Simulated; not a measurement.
The nitrogen ion N2+, 5 electrons, occupied as [He] 2s1 2p2 (not the ground configuration). Calculated with a radial shooting solver on a logarithmic mesh with Libxc functionals: Dirac Kohn-Sham, LDA (Slater exchange, Perdew-Wang correlation), spin-unpolarised, spherical densities, point nucleus; open shells fill j = l - 1/2 first.

Unscreened Slater integrals over Kohn-Sham orbitals (hartree). Large and small components are both included. Empty in this configuration: 2p3/2.

\begin{tabular}{lr}
integral & value \\ \hline
F0(2p1/2,2p1/2) & 0.80033 \\
F0(2p1/2,2s1/2) & 0.77938 \\
G1(2p1/2,2s1/2) & 0.47478 \\
F0(2p1/2,1s1/2) & 1.1219 \\
G1(2p1/2,1s1/2) & 0.13645 \\
F0(2p1/2,2p3/2) & 0.80002 \\
G2(2p1/2,2p3/2) & 0.37101 \\
F0(2s1/2,2s1/2) & 0.76677 \\
F0(2s1/2,1s1/2) & 1.0803 \\
G0(2s1/2,1s1/2) & 0.086329 \\
F0(2s1/2,2p3/2) & 0.77910 \\
G1(2s1/2,2p3/2) & 0.47476 \\
F0(1s1/2,1s1/2) & 4.0867 \\
F0(1s1/2,2p3/2) & 1.1209 \\
G1(1s1/2,2p3/2) & 0.13624 \\
F0(2p3/2,2p3/2) & 0.79970 \\
F2(2p3/2,2p3/2) & 0.37098 \\
\end{tabular}

The run behind this took 0.03 s of wall time on one thread (processor not recorded).
